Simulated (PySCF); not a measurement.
Related species of one series. Method: core-valence-separated Tamm–Dancoff BHandHLYP/aug-pcX-1 (pcseg-1 on H, def2-SVPD on Ge) in PySCF, non-relativistic, gas phase, PBE0-D3(BJ)/def2-SVP geometry. No empirical shift is added; at this level the pattern usually sits a few eV under experiment. One conformer each. Roots within 0.03 eV on the same or equivalent atoms are summed; «strongest» means within the roots computed.

Question: Order them by the first intense line (a tenth or more of the edge's strongest) of the carbon K edge, lowest first.
A. `[CH3:1][NH:2][GeH:3]([GeH3:4])[GeH3:5]`
B. `[H]/[N:1]=[CH:2]\[GeH:3]([GeH3:4])[GeH3:5]`
C. `[CH3:1][O:2][GeH:3]([GeH3:4])[GeH3:5]`
D. `[O:1]=[C:2]([OH:3])[GeH:4]([GeH3:5])[GeH3:6]`

Answer: B (282.66 eV), D (284.70 eV), A (285.94 eV), C (286.24 eV).

| SMILES | E (eV) | f | core hole on | site | polarised | strongest line (eV) | its f |
| --- | --- | --- | --- | --- | --- | --- | --- |
| [H]/N=[CH]\[GeH]([GeH3])[GeH3] | 282.66 | 0.066 | C2 | C=N carbon | normal to the local trigonal plane (1s→π*) | 282.66 | 0.066 |
| O=[C](O)[GeH]([GeH3])[GeH3] | 284.70 | 0.084 | C2 | carbonyl carbon | normal to the local trigonal plane (1s→π*) | 284.70 | 0.084 |
| C[NH][GeH]([GeH3])[GeH3] | 285.94 | 0.014 | C1 | N-methyl carbon | – | 286.83 | 0.063, sum of 2 |
| C[O][GeH]([GeH3])[GeH3] | 286.24 | 0.025 | C1 | methoxy carbon | – | 287.49 | 0.035 |

The range is 3.58 eV. The lines marked π* (up to 284.70 eV) lie below the first intense lines of the neutral species whose SMILES has no multiple bond at carbon (from 285.94 eV).

Time and hardware: 4 timed runs behind this (inputs of 14 to 16 atoms) took 17 to 66 s of wall time each, on one thread of various AMD EPYC, Arm Neoverse and Intel Xeon processors. The hosts were shared with other jobs, which can slow a run.
